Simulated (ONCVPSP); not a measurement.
**Cm: one change to an ONCV potential, before and after**

Cm, optimised norm-conserving Vanderbilt (ONCV), made with ONCVPSP 4.0.1 (PBEsol, scalar-relativistic). Core [Xe] 4f14 5d10, reference 5f7 6s2 6p6 6d1 7s2. Waves: 6s+7s: rc 2.50 bohr, ncon 4, nbas 7, qcut 4 1/bohr, 2 projectors; 6p: rc 2.85 bohr, ncon 4, nbas 7, qcut 6 1/bohr, 1 projector; 6d: rc 3.10 bohr, ncon 3, nbas 8, qcut 4.8 1/bohr, 2 projectors, debl 2.7 Ha; 5f: rc 1.55 bohr, ncon 4, nbas 9, qcut 13.3 1/bohr, 2 projectors, debl 1.2 Ha. Local part: polynomial inside 1.00 bohr (lpopt 5, dvloc0 0 Ha). Core correction: Teter function, fcfact 5.75, rcfact 1.75.

Change: core [Xe] 4f14, valence charge 28; reference 5d10 5f7 6s2 6p6 6d1; waves now 6s: rc 2.25 bohr, ncon 4, nbas 7, qcut 5.1 1/bohr, 2 projectors, debl 3.3 Ha; 6p: rc 2.15 bohr, ncon 3, nbas 6, qcut 8 1/bohr, 1 projector; 5d+6d: rc 1.35 bohr, ncon 3, nbas 8, qcut 11.4 1/bohr, 2 projectors; 5f: rc 1.35 bohr, ncon 3, nbas 7, qcut 13.9 1/bohr, local; local potential the f channel. In the s channel the program set the typed energies aside and used -2.574, 0.050 Ha.

Cutoffs: the cutoffs (Ha) at which the residual kinetic energy of the hardest occupied pseudo-wave falls to 1 and 0.1 mHa per electron; they do not see the model core or the augmentation charge, which bear on the density cutoff. Errors are all-electron minus pseudo energies relative to the spin-unpolarised reference configuration.

What does the change do?

The potential gets harder (58 Ha and 66 Ha → 65 Ha and 74 Ha); both files keep a bound ghost (p, s); the lowest positive-energy flag moves from d at 37.5 eV to none; the number of tests with a reliable result goes from 3 to 4. The added semicore shells are compact, so their waves need more plane waves. Several settings change at once here, so the effects cannot be laid on one of them.

```csv
quantity,base,changed
"cutoff, loose",58 Ha,65 Ha
"cutoff, tight",66 Ha,74 Ha
loose cutoff by channel,"s 6.1 Ha, p 5.7 Ha, d 5.9 Ha, f 58 Ha","s 9.7 Ha, p 16 Ha, d 49 Ha, f 65 Ha"
bound ghosts,"s, p","s, p"
GHOST(+) flags under 300 eV,d at 37.5 eV,none
tests with a reliable result,3 of 4,4 of 4
"rms error of d²Exc/dni dnj with the model core, mHa",3.32,2.54
```

 A true bound ghost makes a file unfit for plane-wave use even where its test errors are small: the radial tests pick states by their node count and pass the ghost by.

Run times: of two timed runs behind this, the shorter needed 7.5 s of wall time and the longer 8.2 s, on one thread (processor not recorded).
